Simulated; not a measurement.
## Molecular dynamics of BClH4NO

input.yaml

```yaml
crystal:
  periodic: [false, false, false]
  atoms:
    - { symbol: B, position_ang: [0.039689, 0.073776, 0.036828] }
    - { symbol: H, position_ang: [0.100165, 0.103184, 1.326236] }
    - { symbol: Cl, position_ang: [1.527779, -0.074026, -0.90736] }
    - { symbol: "N", position_ang: [-1.218319, 0.166191, -0.523894] }
    - { symbol: H, position_ang: [-2.038997, 0.227512, 0.069548] }
    - { symbol: H, position_ang: [-1.404412, 0.181193, -1.521052] }
    - { symbol: O, position_ang: [-0.606391, -0.285319, 2.4993] }
    - { symbol: H, position_ang: [-0.248014, -1.193614, 2.512495] }
magnetization:
  spin_polarized: true
  initial_magnetization: 1
basis:
  gaussian: { orbitals: def2-SVP }
hamiltonian:
  xc: b3lyp
md:
  timestep: 0.5
  n_steps: 200
  ensemble: nve
  temperature: 100.0
  initial_velocities: maxwell_boltzmann
  seed: 2959
```

Command:

```bash
$ dft run input.yaml --threads 2 --pin off --max-ram 3072MiB --backend cpu --events-out ev --progress --plain --runs-dir out
```

It starts at the highest image of a converged band, a first-order saddle point between two minima.

Output, in part (one step line in 4, the closing report, with atoms numbered from 0):

```
md step     0: t =     0.00 fs  T =   100.0 K  F+E_penalty+E_count = -16794.34312769 eV  E_kin = 0.077556 eV  conserved = -16794.26557170 eV  (44 SCF iters)
md step     4: t =     2.00 fs  T =    88.4 K  F+E_penalty+E_count = -16794.33384859 eV  E_kin = 0.068541 eV  conserved = -16794.26530772 eV  (33 SCF iters)
md step     8: t =     4.00 fs  T =    97.8 K  F+E_penalty+E_count = -16794.34124207 eV  E_kin = 0.075840 eV  conserved = -16794.26540176 eV  (33 SCF iters)
md step    12: t =     6.00 fs  T =   123.7 K  F+E_penalty+E_count = -16794.36109162 eV  E_kin = 0.095963 eV  conserved = -16794.26512837 eV  (37 SCF iters)
md step    16: t =     8.00 fs  T =   238.8 K  F+E_penalty+E_count = -16794.45021551 eV  E_kin = 0.185165 eV  conserved = -16794.26505032 eV  (36 SCF iters)
md step    20: t =    10.00 fs  T =   416.0 K  F+E_penalty+E_count = -16794.59095941 eV  E_kin = 0.322657 eV  conserved = -16794.26830253 eV  (35 SCF iters)
md step    24: t =    12.00 fs  T =    98.4 K  F+E_penalty+E_count = -16794.33903442 eV  E_kin = 0.076331 eV  conserved = -16794.26270367 eV  (34 SCF iters)
md step    28: t =    14.00 fs  T =   436.3 K  F+E_penalty+E_count = -16794.60867422 eV  E_kin = 0.338364 eV  conserved = -16794.27031042 eV  (33 SCF iters)
md step    32: t =    16.00 fs  T =   355.1 K  F+E_penalty+E_count = -16794.54130890 eV  E_kin = 0.275425 eV  conserved = -16794.26588353 eV  (34 SCF iters)
md step    36: t =    18.00 fs  T =   119.6 K  F+E_penalty+E_count = -16794.35779687 eV  E_kin = 0.092747 eV  conserved = -16794.26504958 eV  (29 SCF iters)
md step    40: t =    20.00 fs  T =   115.7 K  F+E_penalty+E_count = -16794.35435216 eV  E_kin = 0.089711 eV  conserved = -16794.26464091 eV  (29 SCF iters)
md step    44: t =    22.00 fs  T =   427.2 K  F+E_penalty+E_count = -16794.59788324 eV  E_kin = 0.331303 eV  conserved = -16794.26658035 eV  (34 SCF iters)
md step    48: t =    24.00 fs  T =   364.7 K  F+E_penalty+E_count = -16794.55320823 eV  E_kin = 0.282856 eV  conserved = -16794.27035187 eV  (33 SCF iters)
md step    52: t =    26.00 fs  T =   310.5 K  F+E_penalty+E_count = -16794.50932877 eV  E_kin = 0.240837 eV  conserved = -16794.26849127 eV  (34 SCF iters)
md step    56: t =    28.00 fs  T =   483.7 K  F+E_penalty+E_count = -16794.64251926 eV  E_kin = 0.375106 eV  conserved = -16794.26741280 eV  (34 SCF iters)
md step    60: t =    30.00 fs  T =   139.8 K  F+E_penalty+E_count = -16794.37293589 eV  E_kin = 0.108415 eV  conserved = -16794.26452116 eV  (35 SCF iters)
md step    64: t =    32.00 fs  T =   186.7 K  F+E_penalty+E_count = -16794.40943530 eV  E_kin = 0.144776 eV  conserved = -16794.26465924 eV  (36 SCF iters)
md step    68: t =    34.00 fs  T =   563.9 K  F+E_penalty+E_count = -16794.70613484 eV  E_kin = 0.437323 eV  conserved = -16794.26881187 eV  (34 SCF iters)
md step    72: t =    36.00 fs  T =   226.9 K  F+E_penalty+E_count = -16794.43972914 eV  E_kin = 0.175937 eV  conserved = -16794.26379204 eV  (34 SCF iters)
md step    76: t =    38.00 fs  T =   532.3 K  F+E_penalty+E_count = -16794.68558589 eV  E_kin = 0.412844 eV  conserved = -16794.27274155 eV  (34 SCF iters)
md step    80: t =    40.00 fs  T =   379.1 K  F+E_penalty+E_count = -16794.55958449 eV  E_kin = 0.294023 eV  conserved = -16794.26556157 eV  (34 SCF iters)
md step    84: t =    42.00 fs  T =   123.2 K  F+E_penalty+E_count = -16794.36023573 eV  E_kin = 0.095583 eV  conserved = -16794.26465310 eV  (29 SCF iters)
md step    88: t =    44.00 fs  T =   266.5 K  F+E_penalty+E_count = -16794.47144041 eV  E_kin = 0.206709 eV  conserved = -16794.26473129 eV  (35 SCF iters)
md step    92: t =    46.00 fs  T =   615.6 K  F+E_penalty+E_count = -16794.74904091 eV  E_kin = 0.477419 eV  conserved = -16794.27162164 eV  (33 SCF iters)
md step    96: t =    48.00 fs  T =   117.9 K  F+E_penalty+E_count = -16794.35036342 eV  E_kin = 0.091422 eV  conserved = -16794.25894154 eV  (36 SCF iters)
md step   100: t =    50.00 fs  T =   613.3 K  F+E_penalty+E_count = -16794.74792312 eV  E_kin = 0.475638 eV  conserved = -16794.27228551 eV  (34 SCF iters)
md step   104: t =    52.00 fs  T =   249.2 K  F+E_penalty+E_count = -16794.45803980 eV  E_kin = 0.193236 eV  conserved = -16794.26480427 eV  (36 SCF iters)
md step   108: t =    54.00 fs  T =   115.9 K  F+E_penalty+E_count = -16794.35409256 eV  E_kin = 0.089914 eV  conserved = -16794.26417888 eV  (28 SCF iters)
md step   112: t =    56.00 fs  T =   515.3 K  F+E_penalty+E_count = -16794.66767259 eV  E_kin = 0.399665 eV  conserved = -16794.26800715 eV  (35 SCF iters)
md step   116: t =    58.00 fs  T =   288.9 K  F+E_penalty+E_count = -16794.49063776 eV  E_kin = 0.224066 eV  conserved = -16794.26657205 eV  (33 SCF iters)
md step   120: t =    60.00 fs  T =   552.9 K  F+E_penalty+E_count = -16794.70268727 eV  E_kin = 0.428821 eV  conserved = -16794.27386615 eV  (34 SCF iters)
md step   124: t =    62.00 fs  T =   408.5 K  F+E_penalty+E_count = -16794.58257028 eV  E_kin = 0.316793 eV  conserved = -16794.26577757 eV  (34 SCF iters)
md step   128: t =    64.00 fs  T =   140.3 K  F+E_penalty+E_count = -16794.37283304 eV  E_kin = 0.108845 eV  conserved = -16794.26398834 eV  (28 SCF iters)
md step   132: t =    66.00 fs  T =   508.4 K  F+E_penalty+E_count = -16794.66140482 eV  E_kin = 0.394276 eV  conserved = -16794.26712921 eV  (34 SCF iters)
md step   136: t =    68.00 fs  T =   412.9 K  F+E_penalty+E_count = -16794.59047500 eV  E_kin = 0.320234 eV  conserved = -16794.27024106 eV  (33 SCF iters)
md step   140: t =    70.00 fs  T =   501.2 K  F+E_penalty+E_count = -16794.66154954 eV  E_kin = 0.388743 eV  conserved = -16794.27280622 eV  (34 SCF iters)
md step   144: t =    72.00 fs  T =   445.6 K  F+E_penalty+E_count = -16794.61203103 eV  E_kin = 0.345571 eV  conserved = -16794.26646029 eV  (32 SCF iters)
md step   148: t =    74.00 fs  T =   124.0 K  F+E_penalty+E_count = -16794.35969081 eV  E_kin = 0.096137 eV  conserved = -16794.26355412 eV  (29 SCF iters)
md step   152: t =    76.00 fs  T =   557.9 K  F+E_penalty+E_count = -16794.70145817 eV  E_kin = 0.432723 eV  conserved = -16794.26873493 eV  (34 SCF iters)
md step   156: t =    78.00 fs  T =   272.7 K  F+E_penalty+E_count = -16794.47672282 eV  E_kin = 0.211461 eV  conserved = -16794.26526226 eV  (33 SCF iters)
md step   160: t =    80.00 fs  T =   612.9 K  F+E_penalty+E_count = -16794.75096663 eV  E_kin = 0.475346 eV  conserved = -16794.27562086 eV  (34 SCF iters)
md step   164: t =    82.00 fs  T =   344.4 K  F+E_penalty+E_count = -16794.53226448 eV  E_kin = 0.267096 eV  conserved = -16794.26516848 eV  (34 SCF iters)
md step   168: t =    84.00 fs  T =   180.9 K  F+E_penalty+E_count = -16794.40400348 eV  E_kin = 0.140314 eV  conserved = -16794.26368967 eV  (29 SCF iters)
md step   172: t =    86.00 fs  T =   670.1 K  F+E_penalty+E_count = -16794.79240142 eV  E_kin = 0.519695 eV  conserved = -16794.27270684 eV  (33 SCF iters)
md step   176: t =    88.00 fs  T =   117.3 K  F+E_penalty+E_count = -16794.34831008 eV  E_kin = 0.090949 eV  conserved = -16794.25736101 eV  (33 SCF iters)
md step   180: t =    90.00 fs  T =   667.7 K  F+E_penalty+E_count = -16794.79190371 eV  E_kin = 0.517834 eV  conserved = -16794.27406953 eV  (35 SCF iters)
md step   184: t =    92.00 fs  T =   202.6 K  F+E_penalty+E_count = -16794.42113086 eV  E_kin = 0.157124 eV  conserved = -16794.26400695 eV  (36 SCF iters)
md step   188: t =    94.00 fs  T =   275.9 K  F+E_penalty+E_count = -16794.47852901 eV  E_kin = 0.213991 eV  conserved = -16794.26453807 eV  (36 SCF iters)
md step   192: t =    96.00 fs  T =   658.1 K  F+E_penalty+E_count = -16794.78613256 eV  E_kin = 0.510392 eV  conserved = -16794.27574035 eV  (34 SCF iters)
md step   196: t =    98.00 fs  T =   192.3 K  F+E_penalty+E_count = -16794.41063244 eV  E_kin = 0.149139 eV  conserved = -16794.26149320 eV  (28 SCF iters)
md step   200: t =   100.00 fs  T =   589.4 K  F+E_penalty+E_count = -16794.72733361 eV  E_kin = 0.457107 eV  conserved = -16794.27022648 eV  (32 SCF iters)
Total energy: -16794.72756177 eV, -617.1948540197 hartree
Atom 0 at     0.144144     0.144742    -0.037242 Å, force    -0.379353    -0.121475    -0.795472 eV/Å
Atom 1 at    -0.152588     0.131787     2.301066 Å, force    -1.285885    -1.144154     1.230063 eV/Å
Atom 2 at     1.575008    -0.062997    -1.084243 Å, force    -0.200915     0.075451     0.403067 eV/Å
Atom 3 at    -1.140113     0.156599    -0.583100 Å, force     0.564140     0.009276     0.502066 eV/Å
Atom 4 at    -1.993092     0.241223    -0.048387 Å, force    -0.040136     0.018889     0.320773 eV/Å
Atom 5 at    -1.311855     0.037926    -1.572847 Å, force     0.063972    -0.021322    -0.308017 eV/Å
Atom 6 at    -0.830160    -0.342058     2.907510 Å, force     0.939564     1.536524    -1.267946 eV/Å
Atom 7 at    -0.449981    -1.207753     3.066096 Å, force     0.338613    -0.353188    -0.084535 eV/Å
Dipole moment:    -0.229726    -0.145773    -0.331973 e Å
```

The run went to its last step. The conserved energy stayed within 1.3 meV per atom of its start (net change -0.58 meV per atom), so the integration is sound. The kinetic energy rose, since the run started high on the potential surface and went downhill. It ends in pieces (BClH2N + H2O), so much of that is their flight and rotation, not heat. A run of 0.1 ps of so small a system gives no equilibrium averages.

Between its relaxed ends the band would form H2–O7 and break B1–H2. These pairs go: H2–O7 1.42 → 1.03 Å, B1–H2 1.29 → 2.36 Å. In the last frame they stand as after the step (other bonds may differ from the relaxed reactants and products). It ends as BClH2N + H2O. Pairs count as bonded within 1.25 times the sum of covalent radii (0.12 Å more for H–H).

Last frame:

```xyz
8
Properties=species:S:1:pos:R:3
B 0.144 0.145 -0.037
H -0.153 0.132 2.301
Cl 1.575 -0.063 -1.084
N -1.140 0.157 -0.583
H -1.993 0.241 -0.048
H -1.312 0.038 -1.573
O -0.830 -0.342 2.908
H -0.450 -1.208 3.066
```

Time of the run: 9.3 min on 2 threads of Arm Neoverse V1, with other jobs on the host, peak memory 0.2 GiB.
